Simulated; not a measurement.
Reactions of CH$_{4}$ClFOSi, SMILES `C[Si](O)(F)Cl`.

Computed with an electronic-structure code on PBE0-D4/def2-TZVP structures; ΔE is electronic, products minus reactants. CCSD(T)/CBS is the MP2 limit (def2-TZVPP, def2-QZVPP) plus CCSD(T) − MP2 in def2-TZVPP, frozen cores. This one scheme is used for every species. Double bonds are as drawn, so ΔE can hold a change between cis and trans. DFT in def2-TZVPP. Elements past krypton have def2 core potentials. For Br, Ge, I, Te outer-core shells are correlated without core-valence functions, which leaves a few kJ/mol of doubt a bond. Scalar relativity is left out up to krypton. Each species was taken in one conformer, which may not be the lowest.

```json
{"reaction": "`C[Si](O)(F)Cl` + `C=C(N)I` → `C[Si](N)(O)F` + `C=C(Cl)I`", "CCSD/CBS(def2) (kJ/mol)": "62", "ωB97M-V (kJ/mol)": "68", "CCSD(T)/CBS(def2) (kJ/mol)": "61"}
{"reaction": "`C[Si](O)(F)Cl` + `BCB(C)O` → `C[Si](O)(O)F` + `BCB(C)Cl`", "CCSD/CBS(def2) (kJ/mol)": "30", "ωB97M-V (kJ/mol)": "35", "CCSD(T)/CBS(def2) (kJ/mol)": "31"}
{"reaction": "`C[Si](O)(F)Cl` + `O[SiH2][TeH]` → `O[Si](F)(Cl)[TeH]` + `C[SiH2]O`", "CCSD/CBS(def2) (kJ/mol)": "28", "ωB97M-V (kJ/mol)": "29", "CCSD(T)/CBS(def2) (kJ/mol)": "28"}
{"reaction": "`C[Si](O)(F)Cl` + `B1CCN1` → `C[SiH](F)Cl` + `OB1CCN1`", "CCSD/CBS(def2) (kJ/mol)": "6", "ωB97M-V (kJ/mol)": "4", "CCSD(T)/CBS(def2) (kJ/mol)": "6"}
{"reaction": "`C[Si](O)(F)Cl` + `O[Si](Cl)(Cl)Cl` → `O[Si](O)(F)Cl` + `C[Si](Cl)(Cl)Cl`", "CCSD/CBS(def2) (kJ/mol)": "-7", "ωB97M-V (kJ/mol)": "-5", "CCSD(T)/CBS(def2) (kJ/mol)": "-7"}
{"reaction": "`C[Si](O)(F)Cl` + `[F][Ge][O][SiH3]` → `O[Si](F)(Cl)O[SiH3]` + `[CH3][Ge][F]`", "CCSD/CBS(def2) (kJ/mol)": "14", "ωB97M-V (kJ/mol)": "24", "CCSD(T)/CBS(def2) (kJ/mol)": "18"}
{"reaction": "`C[Si](O)(F)Cl` + `S[Si]Br` → `O[Si](F)(Cl)Br` + `C[Si]S`", "CCSD/CBS(def2) (kJ/mol)": "61", "ωB97M-V (kJ/mol)": "64", "CCSD(T)/CBS(def2) (kJ/mol)": "61"}
{"reaction": "`C[Si](O)(F)Cl` + `B/C=C(/O)F` → `B[Si](C)(F)Cl` + `O/C=C(\\O)F`", "CCSD/CBS(def2) (kJ/mol)": "289", "ωB97M-V (kJ/mol)": "293", "CCSD(T)/CBS(def2) (kJ/mol)": "289"}
{"reaction": "`C[Si](O)(F)Cl` + HBr → `C[Si](F)(Cl)Br` + H₂O", "CCSD/CBS(def2) (kJ/mol)": "20", "ωB97M-V (kJ/mol)": "23", "CCSD(T)/CBS(def2) (kJ/mol)": "18"}
{"reaction": "`C[Si](O)(F)Cl` + `COBBr` → `C[Si](F)(Cl)Br` + `COBO`", "CCSD/CBS(def2) (kJ/mol)": "-28", "ωB97M-V (kJ/mol)": "-31", "CCSD(T)/CBS(def2) (kJ/mol)": "-28"}
```

Largest T1 diagnostic: 0.015, for `[F][Ge][O][SiH3]`.

Wall times of runs on species here (2 to 13 atoms): PBE0-D4/def2-TZVPP single point (30 runs), 0.2 to 11 s each on 2 to 4 threads, plus one NVIDIA H100 GPU for one of the runs; wB97M-V/def2-TZVPP single point (30 runs), 0.55 to 37 s each on 2 to 4 threads, plus one NVIDIA H100 GPU for one of the runs; PBE0-D4/def2-TZVP relaxation (30 runs), 0.8 s to 2.3 min each on 2 to 4 threads, plus one NVIDIA H100 GPU for 3 of the runs; PBE0-D4/def2-TZVP vibrational analysis (25 runs), 0.8 s to 5.3 min each on 2 to 4 threads, plus one NVIDIA H100 GPU for one of the runs. They ran on various AMD EPYC, Arm Neoverse and Intel Xeon processors (where recorded). Some hosts and some GPUs were shared, so the times are rough. The program was a development build.
